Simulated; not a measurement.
Geometry optimisation, RKS PBE-D4/def2-SVP.

input.yaml

```yaml
crystal:
  periodic: [false, false, false]
  atoms:
    - { symbol: Al, position_ang: [0.031498, -0.593083, -0.482914] }
    - { symbol: Cl, position_ang: [-0.090491, 0.044043, 2.877556] }
    - { symbol: F, position_ang: [1.443283, 0.208636, -0.888698] }
    - { symbol: C, position_ang: [-1.720037, -0.039802, -1.089094] }
    - { symbol: H, position_ang: [-2.463344, -0.857174, -1.002732] }
    - { symbol: H, position_ang: [-2.073484, 0.808371, -0.466727] }
    - { symbol: H, position_ang: [-1.69252, 0.310499, -2.140735] }
    - { symbol: F, position_ang: [0.257635, -1.993992, 0.436693] }
    - { symbol: H, position_ang: [0.12956, -1.183699, 2.38675] }
basis:
  gaussian: { orbitals: def2-SVP }
hamiltonian:
  xc: pbe
  dispersion: d4
relax:
  f_tol: 0.03
  max_steps: 50
output:
  orbitals: {}
```

Launched with:

```bash
$ dft run input.yaml --threads 2 --pin off --max-ram 3072MiB --backend cpu --events-out ev --progress --plain --runs-dir out
```

Question: Where does it end, and by what steps?

Answer: The forces met the threshold. After 7 steps the energy has fallen by 0.235 eV; Cl2 moved furthest, 0.56 Å. Joined: Al1–Cl2.

```json
{"step": "0", "energy less start (eV)": "0.0000", "largest force component (eV/Å)": "0.856", "accepted": "yes"}
{"step": "1", "energy less start (eV)": "-0.0912", "largest force component (eV/Å)": "0.353", "accepted": "yes"}
{"step": "2", "energy less start (eV)": "-0.1706", "largest force component (eV/Å)": "0.274", "accepted": "yes"}
{"step": "3", "energy less start (eV)": "-0.2133", "largest force component (eV/Å)": "0.276", "accepted": "yes"}
{"step": "4", "energy less start (eV)": "-0.2197", "largest force component (eV/Å)": "0.263", "accepted": "yes"}
{"step": "5", "energy less start (eV)": "-0.2271", "largest force component (eV/Å)": "0.182", "accepted": "yes"}
{"step": "6", "energy less start (eV)": "-0.2316", "largest force component (eV/Å)": "0.124", "accepted": "yes"}
{"step": "7", "energy less start (eV)": "-0.2348", "largest force component (eV/Å)": "0.029", "accepted": "yes"}
```

```xyz
9
Properties=species:S:1:pos:R:3
Al 0.006 -0.474 -0.174
Cl -0.121 0.046 2.317
F 1.454 0.224 -0.654
C -1.705 -0.029 -0.966
H -2.441 -0.851 -0.846
H -2.128 0.878 -0.485
H -1.600 0.187 -2.049
F 0.244 -2.037 0.558
H 0.113 -1.239 1.928
```

Whether the end is a true minimum wasn't checked by a vibrational analysis.

Run time: 16 s on 2 threads of Arm Neoverse V1 (shared host), peak memory 0.15 GiB.
